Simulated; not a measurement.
The numbers below are computed, except where a source is named.
C I, configuration [He] 2s2 2p2. Level of theory: scalar-relativistic Kohn-Sham, r2SCAN, spin-polarised, spherical densities, finite nucleus; open shells are filled with parallel spins first; meta-GGA in the generalised Kohn-Sham scheme; Fermi nuclear charge, rms radius 2.4702 fm (a radial shooting solver on a logarithmic mesh with Libxc functionals).

Unscreened Slater integrals over Kohn-Sham orbitals (eV). They are taken over the spin-up orbitals.

integral    value
F0(2p,2p)  14.598
F2(2p,2p)  6.5518
F0(2p,2s)  15.221
G1(2p,2s)  9.3527
F0(2p,1s)  21.142
G1(2p,1s)  1.8676
F0(2s,2s)  15.962
F0(2s,1s)  22.649
G0(2s,1s)  1.5816
F0(1s,1s)  94.989

Derived for the open shells (J is the average intra-shell exchange parameter used in DFT+U). 2p: J = F2/5 = 1.310 eV; in LS coupling 1D lies 6 F2/25 = 1.572 eV above 3P.

Time and hardware: the run behind this needed 0.09 s on one thread (processor not recorded).
